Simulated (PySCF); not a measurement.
[Co(OH)2] (charge 0, multiplicity 4)

Calculation: TPSSh-D3(BJ)/def2-TZVP // r2SCAN-D4/def2-SVP (PySCF 2.14.0).

The highest occupied spin orbital is -6.31 eV and the dipole moment is 0.02 D. The mean distance from the central atom to its bonded neighbours comes out as 1.724 Å. The coordination number is 2 and the charge on the central atom (Mulliken) is 0.74 e. The charge on the central atom (meta-Löwdin) is 1.09 e and the spin population on the central atom (Mulliken) is 2.62. The total energy comes out as -41757.27 eV and the cost is about 4 core-minutes (a rough figure).

Bonded distances (Å): Co1–O2 1.724, Co1–O4 1.724, O2–H3 0.960, O4–H5 0.960. Angles (°): O2–Co1–O4 179.9, Co1–O2–H3 140.9, Co1–O4–H5 140.9.
Charge 0, spin multiplicity 4.
